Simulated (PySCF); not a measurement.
C₆ coefficients of unlike pairs at PBE

Calculated with PySCF 2.14 from the dipole response of each species, C₆(A,B) = (3/π) ∫ α_A(iu) α_B(iu) du, in atomic units, from isotropic polarisabilities. For ions this is the dispersion term alone; charge-induced terms of lower order in 1/R come first.

```json
{"species": "In³⁺", "configuration": "[Kr] 4d10 (1S)", "basis": "x2c-QZVPPall with one added diffuse shell each of s, p, d, f type (14s10p8d5f1g)", "relativity": "spin-free X2C", "α (bohr³)": "3.505", "C₆ (like pair)": "15.41"}
{"species": "Te", "configuration": "[Kr] 4d10 5s2 5p4 (3P)", "basis": "aug-cc-pVQZ-DK3 (9s8p6d3f2g)", "relativity": "spin-free X2C", "α (bohr³)": "41.16", "C₆ (like pair)": "452.8"}
{"species": "At²⁺", "configuration": "[Xe] 4f14 5d10 6s2 6p3 (4S)", "basis": "aug-cc-pwCVTZ-PP with ECP60MDF (8s7p6d4f1g)", "relativity": "core potential", "α (bohr³)": "15.98", "C₆ (like pair)": "132.3"}
{"species": "Co²⁺", "configuration": "[Ar] 3d7 (4F)", "basis": "aug-cc-pwCVTZ-DK (10s9p7d4f3g)", "relativity": "spin-free X2C", "α (bohr³)": "3.723", "C₆ (like pair)": "10.73"}
```

Task: Estimate C₆ for At²⁺ with In³⁺.

Result: The integral gives 42.08. The combination rule 2 C_A C_B / (C_A α_B/α_A + C_B α_A/α_B) gives 41.06 and the geometric mean 45.15.

No spin-orbit coupling is included, so At²⁺, close to jj coupling, stand for model states.

The other pairs:

| pair | C₆ |
| --- | --- |
| Co²⁺, In³⁺ | 12.72 |
| Co²⁺, Te | 61.19 |
| Co²⁺, At²⁺ | 36.75 |
| At²⁺, Te | 233.7 |
| Te, In³⁺ | 66.60 |
